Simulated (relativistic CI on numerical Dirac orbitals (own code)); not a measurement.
**Energy levels of Lr XVII**

Computed by Dirac-Coulomb-Breit CI, separate exchange-only KLI orbitals for each configuration, model QED (radiative potential, 1s self-energy scaled to tabulated hydrogen-like ionisation energies), unscaled Slater integrals (own radial code, finite nucleus).

Configurations in the expansion (outside the closed core [Kr] 4d10 4f14 5p6 5d10): 5s2 5f7 6s2, 5s2 5f9, 5s2 5f8 6s, 5s2 5f6 6s2 7s, 5s2 5f5 6s2 7s2, 5s2 5f7 7s2, 5f9 6s2. The list is cut by size and lacks configurations that can hold low levels.

```csv
No.,Configuration,Term,J,E (cm⁻¹),%,Landé g,jj configuration (%)
41,5s2 5f7 6s2,6G°,3/2,86817.3,25,0.882,5f5/2^4 5f7/2^3 (47)
42,5s2 5f7 6s2,4H°,9/2,87421.7,27,1.040,5f5/2^4 5f7/2^3 (70)
43,5s2 5f7 6s2,6F°,3/2,88723.2,20,1.355,5f5/2^4 5f7/2^3 (36)
44,5s2 5f7 6s2,4F°,5/2,88859.3,23,0.988,5f5/2^4 5f7/2^3 (43)
45,5s2 5f7 6s2,4N°,17/2,89591.1,32,1.032,5f5/2^3 5f7/2^4 (57)
46,5s2 5f7 6s2,6F°,9/2,90051.7,21,1.191,5f5/2^3 5f7/2^4 (57)
47,5s2 5f7 6s2,6H°,7/2,90741.2,17,1.042,5f5/2^4 5f7/2^3 (52)
48,5s2 5f7 6s2,4I°,11/2,91632.3,23,1.044,5f5/2^4 5f7/2^3 (62)
49,5s2 5f7 6s2,6H°,15/2,92201.7,30,1.101,5f5/2^4 5f7/2^3 (83)
50,5s2 5f7 6s2,6G°,7/2,92850.0,26,1.038,5f5/2^4 5f7/2^3 (57)
51,5s2 5f7 6s2,4H°,11/2,93437.3,25,1.144,5f5/2^3 5f7/2^4 (52)
52,5s2 5f7 6s2,4H°,13/2,94239.0,29,1.100,5f5/2^4 5f7/2^3 (70)
53,5s2 5f7 6s2,4D°,3/2,94288.6,44,1.058,5f5/2^3 5f7/2^4 (59)
54,5s2 5f7 6s2,4K°,15/2,94316.8,34,1.097,5f5/2^4 5f7/2^3 (86)
55,5s2 5f7 6s2,4L°,19/2,94821.9,49,1.077,5f5/2^3 5f7/2^4 (50)
56,5s2 5f7 6s2,2H°,9/2,94928.4,22,1.025,5f5/2^4 5f7/2^3 (72)
57,5s2 5f7 6s2,4D°,1/2,95882.6,77,0.004,5f5/2^4 5f7/2^3 (47)
58,5s2 5f7 6s2,4I°,13/2,96059.6,51,1.087,5f5/2^4 5f7/2^3 (70)
59,5s2 5f7 6s2,2F°,5/2,96374.2,20,1.088,5f5/2^3 5f7/2^4 (32)
60,5s2 5f7 6s2,2L°,17/2,96658.9,28,1.048,5f5/2^4 5f7/2^3 (68)
61,5s2 5f7 6s2,4H°,11/2,96724.2,28,1.146,5f5/2^4 5f7/2^3 (54)
62,5s2 5f7 6s2,4G°,9/2,96873.6,31,1.038,5f5/2^4 5f7/2^3 (81)
63,5s2 5f7 6s2,4G°,7/2,97218.6,33,1.053,5f5/2^4 5f7/2^3 (52)
64,5s2 5f7 6s2,4K°,13/2,97708.3,26,1.005,5f5/2^4 5f7/2^3 (60)
65,5s2 5f7 6s2,4G°,5/2,99382.4,53,0.763,5f5/2^4 5f7/2^3 (50)
66,5s2 5f7 6s2,4K°,11/2,100442.7,29,1.052,5f5/2^3 5f7/2^4 (48)
67,5s2 5f7 6s2,4L°,19/2,100923.2,29,1.056,5f5/2^4 5f7/2^3 (57)
68,5s2 5f7 6s2,2I°,13/2,101259.9,27,1.149,5f5/2^3 5f7/2^4 (52)
69,5s2 5f7 6s2,4G°,7/2,101772.2,33,1.025,5f5/2^4 5f7/2^3 (55)
70,5s2 5f7 6s2,4L°,17/2,101966.2,43,1.071,5f5/2^4 5f7/2^3 (72)
```

Energies count from the lowest computed level; ° marks odd parity. Filled j subshells are mostly left out of the jj labels.

The mean weight of the leading LS term, summed over parents, in these 30 levels is 32 %, and that of the leading jj configuration (from the same eigenvectors) 58 %, so jj coupling describes them better and the LS labels are nominal.

At this charge energies of transitions that change n are usually good to better than 1 %, and those within a shell (Δn = 0) to a few per cent. Terms inside the open d or f shell come out 10 to 20 % too wide with unscaled integrals.

LS names give the leading component of a level, which can be under half, so a name can repeat, a term be missing and a line seem to break the LS rules.

Time and hardware: the calculation behind this needed 1.5 s on one thread (processor not recorded).
